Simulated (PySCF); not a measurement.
Input for PySCF:
```python
from pyscf import gto, scf, dft

mol = gto.Mole()
mol.atom = '''
    N    -0.00000000   -0.00000000   -0.64481385
    N     0.00000000    0.00000000    0.43538188
    H     0.00000000    0.00000000    1.46602381
'''
mol.basis = 'pcseg-2'
mol.charge = 1
mol.verbose = 4
mol.build()

mf = dft.RKS(mol)
mf.xc = 'pbe'
mf = mf.density_fit(auxbasis='def2-universal-jkfit')
mf.kernel()
```

### Question
What does this run give for the nuclear repulsion energy, HOMO-LUMO gap, HOMO energy, number of basis functions, total energy?

### Answer

```yaml
nuclear_repulsion_energy: 29.3536 Eh
HOMO-LUMO gap: 8.77 eV
HOMO energy: -20.25 eV
number_of_basis_functions: 74
total_energy: -109.6485 Eh
```
